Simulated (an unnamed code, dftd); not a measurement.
System: NCO, charge 0, doublet. NCO (SMILES N#C[O], doublet).
B3LYP-D3(BJ)/def2-TZVP minimum from the unnamed code:
```
C
O 1 1.1754
N 1 1.2216 2 180.00
```
Charge 0, spin multiplicity 2.

Wanted: enthalpy of formation at 298 K (by atomisation, with harmonic B3LYP-D3(BJ) thermal terms and the atoms' measured values of the G2/97 table; no spin-orbit terms), in kJ/mol. UHF or UKS for unpaired electrons; spin-orbit terms are left out. Correlated methods leave the cores frozen. Rows without X2C or -DK are non-relativistic. CBS(X,Y): correlation extrapolated as X^-3, Hartree-Fock from the larger set (Q,5: extrapolated as (X+1)exp(-9√X)). A bracket is a step between two methods taken in the basis named. The functionals are non-relativistic, so their misses hold any scalar relativity. Double hybrids freeze cores in their MP2 part. 'core' is core correlation in cc-pwCVTZ, 'X2C' scalar relativity in cc-pVTZ-DK, both at CCSD(T). The UHF reference of CNO (N#C[O], doublet) is spin-contaminated (<S^2> up to 0.10 over the pure value in the sets run).

Compared with CCSD(T)/CBS(cc-pVQZ,cc-pV5Z) + [CCSDT(Q) - CCSD(T)]/cc-pVTZ + core + X2C (unnamed code): 126.2 kJ/mol.

Costs are rough ratios of core time, to one figure, on one kind of shared machine, summed over the single points of the molecules; atoms, geometries and frequencies are left out. The first row took roughly 3 core seconds; short runs hold start-up time.

| level | program | cost relative to the first row | difference (kJ/mol) |
|---|---|---|---|
| B3LYP/def2-TZVPD | unnamed code | 1 | -22.4 |
| r2SCANh-D4/def2-TZVPD | unnamed code + dftd4 | 1 | 2.6 |
| B2PLYP-D3(BJ)/def2-TZVPD | unnamed code + dftd3 | 2 | -9.0 |
| r2SCAN-D4/def2-TZVPD | unnamed code + dftd4 | 2 | -30.6 |
| CCSD(T)/cc-pVTZ | unnamed code | 8 | 65.4 |
| CCSD(T)/CBS(cc-pVTZ,cc-pVQZ) | unnamed code | 40 | 10.8 |
| CCSD(T)/CBS(cc-pVTZ,cc-pVQZ) + core + X2C | unnamed code | 90 | 5.0 |

The dearest row costs roughly 90 times the first. Costs within a factor of two don't rank. The table holds for this case alone.
